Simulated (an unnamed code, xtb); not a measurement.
One start relaxed at several levels (xtb for GFN2-xTB, else the unnamed code in def2-TZVP; the unnamed code runs restricted): [Al(OSiH3)2]+, reference geometry (rough xTB geometry).

```xyz
11

Al     0.0321     0.0199     0.0002
O      0.2113    -0.3871     1.5502
Si     0.3707    -0.8297     3.2407
H      1.6418    -0.1955     3.5744
H      0.3711    -2.2831     3.1308
H     -0.8279    -0.2197     3.8061
O     -0.1569     0.4042    -1.5516
Si    -0.3823     0.8238    -3.2380
H      0.1842    -0.3590    -3.8855
H      0.3926     2.0591    -3.3447
H     -1.8365     0.9671    -3.2827
```
Charge +1, spin multiplicity 1.

Bonds are judged by distance (1.2 times the sum of covalent radii, 1.32 for bridging hydrogen, 1.5 where pieces are held stiffly; atoms across a flat four-ring of two O, N, S or halogen bridges, and doubly bridged s-block atoms, are not joined).

```csv
level,first stationary point,lowering from it (kcal/mol),final structure,point group,Al–O bonds (Å),O–Si bonds (Å),Si–H bonds (Å),lowest mode (cm⁻¹),"rough cost (core-s, shared machine)"
GFN2-xTB,very flat minimum (lowest mode 9i cm⁻¹; its symmetry is not resolved),0.0,"same bonds, linear",D3,1.611,1.751,1.460,9i,-
PBE,very flat minimum (lowest mode 9i cm⁻¹; its symmetry is not resolved),0.0,"same bonds, linear",D3,1.621,1.714,1.485,9i,300
B3LYP (VWN5),very flat minimum (lowest mode 6 cm⁻¹; its symmetry is not resolved),0.0,"same bonds, linear",D3,1.611,…,…,6,600
```

**Question.** Estimate the withheld B3LYP (VWN5) entries.

**Answer.** 
- B3LYP (VWN5), O–Si bonds (Å): 1.704
- B3LYP (VWN5), Si–H bonds (Å): 1.472
